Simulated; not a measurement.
Computed with an electronic-structure code.

A structure relaxed at PBE0-D4/def2-TZVP, charge 0, multiplicity 1:

Cartesian coordinates in Å:
```
O -1.618 0.152 -1.431
Si 0.030 0.101 -1.496
C 0.769 -0.433 0.136
Si -0.058 0.336 1.612
Cl 1.038 -0.049 3.318
H -2.102 -0.674 -1.444
H 0.486 -0.820 -2.574
H 0.451 1.489 -1.800
H 1.828 -0.151 0.139
H 0.726 -1.522 0.237
H -0.144 1.809 1.474
H -1.406 -0.237 1.830
```

(1) Give its formula and SMILES.

(2) Summarise the bond lengths by kind.

Results:

(1) CH7ClOSi2, `O[SiH2]C[SiH2]Cl`.

(2) 1 × O–Si 1.650 Å; 1 × H–O 0.958 Å; 2 × C–Si 1.858 to 1.869 Å; 4 × H–Si 1.481 to 1.490 Å; 2 × C–H 1.095 to 1.096 Å; 1 × Cl–Si 2.065 Å.

Wall-clock time of a run on this molecule (12 atoms): PBE0-D4/def2-TZVP relaxation, 67 s. It ran on 4 threads of Arm Neoverse V2. The host was shared with other jobs. The program was a development build.
